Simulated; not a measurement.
Polarisabilities and homonuclear dispersion coefficients (atomic units). Calculated with a radial shooting solver on a logarithmic mesh with Libxc functionals: scalar-relativistic Kohn-Sham, LDA (Slater exchange, Perdew-Wang correlation), spin-polarised, spherical densities, finite nucleus; open shells are filled with parallel spins first (spin-orbit coupling, left out, can overturn this in heavy ions); Fermi nuclear charge, rms radius of each element as measured or else 0.836 A^(1/3) + 0.57 fm. Response by self-consistent Sternheimer equations with the Hartree and adiabatic LDA kernel, the relativistic mass of each level held fixed and spin-orbit coupling left out. For heavy and open-shell atoms this level of theory can miss by tens of per cent. "Uncoupled" leaves out the induced potential. Quadrupole and octupole values are given only where no p, d or f shell is open.

species	configuration	alpha1 (bohr^3)	alpha1, uncoupled	alpha2 (bohr^5)	alpha3 (bohr^7)	C6	C8	recommended alpha1
Sg	[Rn] 5f14 6d4 7s2	61.48	127.5	-	-	793.7	-	40 +/- 4
Sg+	[Rn] 5f14 6d3 7s2	34.99	66.77	-	-	377.8	-	-
Sg2+	[Rn] 5f14 6d3 7s1	21.18	34.84	-	-	178.4	-	-
Sg3+	[Rn] 5f14 6d3	10.72	16.70	-	-	72.62	-	-
Sg4+	[Rn] 5f14 6d2	6.726	10.92	-	-	41.54	-	-
Sg5+	[Rn] 5f14 6d1	4.403	7.697	-	-	25.49	-	-
Sg6+	[Rn] 5f14	2.979	5.736	3.849	17.36	16.56	121.8	-

Recommended values: Schwerdtfeger and Nagle, table of static dipole polarisabilities (2023 update), measured or computed.

Timing: 7 timed runs behind this needed 2.4 to 2.9 s of wall time each (median 2.6 s), on one thread (processor not recorded).
